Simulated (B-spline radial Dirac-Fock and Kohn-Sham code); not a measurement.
## X-ray lines that fill the L1 vacancy in Th⁴⁺

System: Th⁴⁺ in the configuration [Xe] 4f14 5d10 6s2 6p6, inside a Watson sphere of charge -4 and radius 2.4 Å (a model of the Madelung potential; inside it an electron's potential energy is raised by 24.0 eV).

Level of theory: a relativistic independent-particle model: LDA orbitals of the hole state, radiative multipoles to third order, Auger rates from the Coulomb interaction with a continuum orbital, Dirac-Fock energies; an atomic code on a B-spline grid.

```
 line  multipole  energy (eV)  width (meV)  share (%)
L1-L2         E1        785.0        0.280     0.0127
L1-L3         E1       4177.6          107       4.88
  Lβ4         E1      15640.0          758       34.5
  Lβ3         E1      16424.1          699       31.8
L1-M4         E2      16984.7         33.5       1.53
L1-M5         E2      17143.4         50.0       2.28
  Lγ2         E1      19300.3          203       9.21
  Lγ3         E1      19504.2          211       9.61
L1-N4         E2      19759.0         5.46      0.249
L1-N5         E2      19796.7         8.76      0.399
L1-O2         E1      20242.5         48.3       2.20
  Lγ4         E1      20288.9         51.2       2.33
L1-O4         E2      20384.1        0.968     0.0441
L1-O5         E2      20391.0         1.57     0.0715
L1-P2         E1      20455.5         9.60      0.437
L1-P3         E1      20464.3         10.1      0.461
```

The listed lines hold 100.0 % of the radiative rate. The radiative width is 2.20 eV in the length form and 2.21 eV in the velocity form; the two differ because the transition energies are not eigenvalue differences of the potential that gave the orbitals.

Values without a named source are computed, but for edge energies of neutral atoms, which are taken from tables.
